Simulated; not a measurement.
Consider the ligand exchange at the Si–C bond: `BC[SiH2]CC` + H₂Se → `CC[SiH2][SeH]` + `BC`.

Calculated with an electronic-structure code (gas phase, PBE0-D4/def2-TZVP geometries, no zero-point term in ΔE). CCSD(T)/CBS is the MP2 limit (def2-TZVPP, def2-QZVPP) plus CCSD(T) − MP2 in def2-TZVPP, frozen cores. This one scheme is used for every species. DFT in def2-TZVPP. For Se outer-core shells are correlated without core-valence functions, which leaves a few kJ/mol of doubt a bond. Scalar relativity is left out up to krypton. One conformer a species, not always the lowest.

| level | ΔE (kJ/mol) |
| --- | --- |
| PBE-D4 | -49.1 |
| CCSD/CBS(def2) | -52.7 |

(1) What does CCSD(T)/CBS give? (An estimate is asked.)

Largest T1 diagnostic among the species: 0.010.

## Answers

(1) The program gave: -51.2 kJ/mol. The listed levels differ from it by 2.1, -1.5 kJ/mol.

The D4 term adds +3.5 kJ/mol with B3LYP and +2.2 kJ/mol with PBE0; it sums over pairs of atoms, weighted by their polarisabilities, and B3LYP, whose exchange is more repulsive, gets the larger term. In def2-TZVPP, CCSD(T) changes the Hartree–Fock value by +13.8 kJ/mol (the triples alone add +1.5 kJ/mol) and MP2 changes it by +9.9 kJ/mol.

B3LYP here is the variant with VWN-RPA as its local correlation; programs differ in this.

CCSD(T)/CBS has its own doubt, a few kJ/mol and more with outer-core shells, so smaller differences from it don't rank the levels.

Wall-clock times of runs on species here (3 to 16 atoms): PBE-D4/def2-TZVPP single point (4 runs), 0.8 to 4.3 s each; CCSD(T)/def2-TZVPP single point (4 runs), 1.4 s to 21 min each. They ran on 2 to 4 threads of various AMD EPYC and Arm Neoverse processors (where recorded). Some hosts were shared, and the program was a development build.
